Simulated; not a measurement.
Reactions of CH3ClF2Hf, SMILES `[CH3][Hf]([F])([F])[Cl]`.

Gas-phase electronic energies from the program, PBE0-D4/def2-TZVP geometries. CBS: MP2 limit from def2 TZ/QZ plus the TZ coupled-cluster correction, frozen cores. This one scheme is used for every species. Functionals use def2-TZVPP. Elements past krypton have def2 core potentials. For Br, Hf, I outer-core shells are correlated without core-valence functions, which leaves a few kJ/mol of doubt a bond. Scalar relativity is left out up to krypton. One conformer a species, not always the lowest.

```json
{"reaction": "`[CH3][Hf]([F])([F])[Cl]` + H₂S → `[F][Hf]([F])([SH])[Cl]` + CH₄", "HF/CBS(def2) (eV)": "-1.39", "RPA@PBE/def2-TZVPP (eV)": "-1.31", "ωB97X-V (eV)": "-1.35"}
{"reaction": "`[CH3][Hf]([F])([F])[Cl]` + H–F → `[F][Hf]([F])([F])[Cl]` + CH₄", "HF/CBS(def2) (eV)": "-2.44", "RPA@PBE/def2-TZVPP (eV)": "-2.21", "ωB97X-V (eV)": "-2.35"}
{"reaction": "`[CH3][Hf]([F])([F])[Cl]` + HI → `[F][Hf]([F])([Cl])[I]` + CH₄", "HF/CBS(def2) (eV)": "-2.07", "RPA@PBE/def2-TZVPP (eV)": "-1.87", "ωB97X-V (eV)": "-1.91"}
{"reaction": "`[CH3][Hf]([F])([F])[Cl]` + HCl → `[F][Hf]([F])([Cl])[Cl]` + CH₄", "HF/CBS(def2) (eV)": "-2.24", "RPA@PBE/def2-TZVPP (eV)": "-1.99", "ωB97X-V (eV)": "-2.09"}
{"reaction": "`[CH3][Hf]([F])([F])[Cl]` + CH₄ → `[CH3][Hf]([CH3])([F])[F]` + HCl", "HF/CBS(def2) (eV)": "2.39", "RPA@PBE/def2-TZVPP (eV)": "2.14", "ωB97X-V (eV)": "2.23"}
{"reaction": "`[CH3][Hf]([F])([F])[Cl]` + HBr → `[F][Hf]([F])([Cl])[Br]` + CH₄", "HF/CBS(def2) (eV)": "-2.23", "RPA@PBE/def2-TZVPP (eV)": "-2.00", "ωB97X-V (eV)": "-2.06"}
{"reaction": "`[CH3][Hf]([F])([F])[Cl]` + NH₃ → `[NH2][Hf]([F])([F])[Cl]` + CH₄", "HF/CBS(def2) (eV)": "-1.22", "RPA@PBE/def2-TZVPP (eV)": "-1.13", "ωB97X-V (eV)": "-1.17"}
{"reaction": "`[CH3][Hf]([F])([F])[Cl]` + H–F → `[CH3][Hf]([F])([F])[F]` + HCl", "HF/CBS(def2) (eV)": "-0.18", "RPA@PBE/def2-TZVPP (eV)": "-0.22", "ωB97X-V (eV)": "-0.25"}
```

(1) Give the CCSD(T)/CBS values in the same order. (Best estimate.)

Largest T1 diagnostic: 0.016, for `[CH3][Hf]([F])([F])[F]`.

## Answers

(1) The program gave: -1.35, -2.19, -1.95, -2.05, 2.20, -2.07, -1.13, -0.14 eV.

Wall-clock times of runs on species here (2 to 11 atoms): PBE0-D4/def2-TZVPP single point (16 runs), 0.15 to 4.1 s each on 2 to 4 threads; CCSD(T)/def2-TZVPP single point (16 runs), 0.25 s to 4.7 min each on 2 to 4 threads, plus one NVIDIA H100 GPU for 2 of the runs; PBE0-D4/def2-TZVP relaxation (16 runs), 0.6 to 98 s each on 2 to 4 threads, plus one NVIDIA H100 GPU for 2 of the runs; PBE0-D4/def2-TZVP vibrational analysis (16 runs), 1.2 s to 2.4 min each on 2 to 4 threads, plus one NVIDIA H100 GPU for 2 of the runs. They ran on various AMD EPYC, Arm Neoverse and Intel Xeon processors (where recorded). Some hosts and some GPUs were shared, so the times are rough. The program was a development build.
